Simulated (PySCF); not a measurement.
Field gradients from PBE0/pcSseg-1 densities (PySCF, non-relativistic) at GFN2-xTB geometries, isolated species, one conformer each; χzz is the principal value of largest magnitude, with Q(14N) = 0.02044 b, Q(17O) = −0.0256 b, Q(33S) = −0.0678 b. GFN2-xTB bond lengths can be off by several hundredths of an ångström, more for odd bonds, and the gradients follow them. The small basis limits the accuracy of the gradients.

Task: Rank these 14N sites by the size of the quadrupole coupling, smallest first.
A. The nitrile nitrogen of `C=CC(=O)[C@@H](C#N)O[SiH3]`
B. N3 (C=N nitrogen) in `[CH3:1][C:2]1=[N:3][N:4]([SiH3:5])[CH2:6][C@@H:7]1[SiH3:8]`
C. N5 (secondary amine nitrogen) in `[N:1]#[C:2][SiH2:3][CH2:4][NH:5][CH2:6][CH2:7][SiH3:8]`
D. The nitrogen bridging silicon atoms of `[SiH3]N[SiH]([SiH3])[SiH3]`
E. The nitrogen bound to a thiocarbonyl carbon of `C#C[C@H](CC=C)C(N)=S`
F. The pyrrole-type nitrogen of `SC1(n2cccc2)CC1`

Result: F (3.256 MHz), D (3.758 MHz), E (3.950 MHz), A (4.850 MHz), B (5.634 MHz), C (5.937 MHz).

Task: These 17O couplings (χzz in MHz, η) are listed in rising order: (-11.28, 0.34); (-10.38, 0.36); (-7.750, 0.51); (9.388, 0.27); (12.73, 0.60). Assign them to: O5 (silyl ether oxygen) in `[N:1]#[C:2][C@@H:3]1[CH2:4][O:5][SiH2:6][CH2:7][C:8]1=[O:9]`; O8 (carbonyl oxygen) in `[N:1]#[C:2][C@@H:3]1[CH2:4][O:5][SiH2:6][C:7](=[O:8])[CH2:9]1`; O4 (ring oxygen) in `[CH3:1][c:2]1[cH:3][o:4][cH:5][n+:6]1[CH:7]=[O:8]`; O8 (acid carbonyl oxygen) in `[CH2:1]=[C:2]([C:3]#[N:4])[CH2:5][SiH2:6][C:7](=[O:8])[OH:9]`; O8 (silyl ether oxygen) in `[CH2:1]=[CH:2][C:3](=[O:4])[C@@H:5]([C:6]#[N:7])[O:8][SiH3:9]`.

Result: -11.28 MHz, η 0.34: O8 (silyl ether oxygen) in `[CH2:1]=[CH:2][C:3](=[O:4])[C@@H:5]([C:6]#[N:7])[O:8][SiH3:9]`; -10.38 MHz, η 0.36: O5 (silyl ether oxygen) in `[N:1]#[C:2][C@@H:3]1[CH2:4][O:5][SiH2:6][CH2:7][C:8]1=[O:9]`; -7.750 MHz, η 0.51: O4 (ring oxygen) in `[CH3:1][c:2]1[cH:3][o:4][cH:5][n+:6]1[CH:7]=[O:8]`; 9.388 MHz, η 0.27: O8 (acid carbonyl oxygen) in `[CH2:1]=[C:2]([C:3]#[N:4])[CH2:5][SiH2:6][C:7](=[O:8])[OH:9]`; 12.73 MHz, η 0.60: O8 (carbonyl oxygen) in `[N:1]#[C:2][C@@H:3]1[CH2:4][O:5][SiH2:6][C:7](=[O:8])[CH2:9]1`.

Task: Rank these 33S sites by the size of the quadrupole coupling, smallest first.
A. The thiol sulfur of `SC1(n2cccc2)CC1`
B. The thiol sulfur of `NCc1ccc(S)cc1`
C. The thiocarbonyl sulfur of `C#C[C@H](CC=C)C(N)=S`

Result: C (37.01 MHz), B (42.69 MHz), A (47.07 MHz).

All sites together:

```
nucleus                                                                                       site  Vzz (au)     η  χzz (MHz)
    14N            N3 (C=N nitrogen) in [CH3:1][C:2]1=[N:3][N:4]([SiH3:5])[CH2:6][C@@H:7]1[SiH3:8]    -1.173  0.17     -5.634
    14N    N5 (secondary amine nitrogen) in [N:1]#[C:2][SiH2:3][CH2:4][NH:5][CH2:6][CH2:7][SiH3:8]    -1.236  0.12     -5.937
    14N                          the nitrogen bridging silicon atoms of [SiH3]N[SiH]([SiH3])[SiH3]    -0.782  0.39     -3.758
    14N                                         the nitrile nitrogen of C=CC(=O)[C@@H](C#N)O[SiH3]    -1.010  0.13     -4.850
    14N                                               the pyrrole-type nitrogen of SC1(n2cccc2)CC1    -0.678  0.29     -3.256
    14N                        the nitrogen bound to a thiocarbonyl carbon of C#C[C@H](CC=C)C(N)=S    -0.822  0.13     -3.950
    17O     O5 (silyl ether oxygen) in [N:1]#[C:2][C@@H:3]1[CH2:4][O:5][SiH2:6][CH2:7][C:8]1=[O:9]     1.726  0.36     -10.38
    17O      O8 (carbonyl oxygen) in [N:1]#[C:2][C@@H:3]1[CH2:4][O:5][SiH2:6][C:7](=[O:8])[CH2:9]1    -2.116  0.60      12.73
    17O                      O4 (ring oxygen) in [CH3:1][c:2]1[cH:3][o:4][cH:5][n+:6]1[CH:7]=[O:8]     1.288  0.51     -7.750
    17O  O8 (acid carbonyl oxygen) in [CH2:1]=[C:2]([C:3]#[N:4])[CH2:5][SiH2:6][C:7](=[O:8])[OH:9]    -1.561  0.27      9.388
    17O   O8 (silyl ether oxygen) in [CH2:1]=[CH:2][C:3](=[O:4])[C@@H:5]([C:6]#[N:7])[O:8][SiH3:9]     1.874  0.34     -11.28
    33S                                                          the thiol sulfur of NCc1ccc(S)cc1    -2.680  0.77      42.69
    33S                                                        the thiol sulfur of SC1(n2cccc2)CC1    -2.955  0.63      47.07
    33S                                            the thiocarbonyl sulfur of C#C[C@H](CC=C)C(N)=S    -2.323  0.58      37.01
```

Cost: 11 timed runs behind this (PBE0/pcSseg-1 NMR shielding; inputs of 14 to 20 atoms) took 29 s to 2 min of wall time each (median 38 s), on one thread of various Arm Neoverse and Intel Xeon processors (where recorded). Some hosts were shared with other jobs.
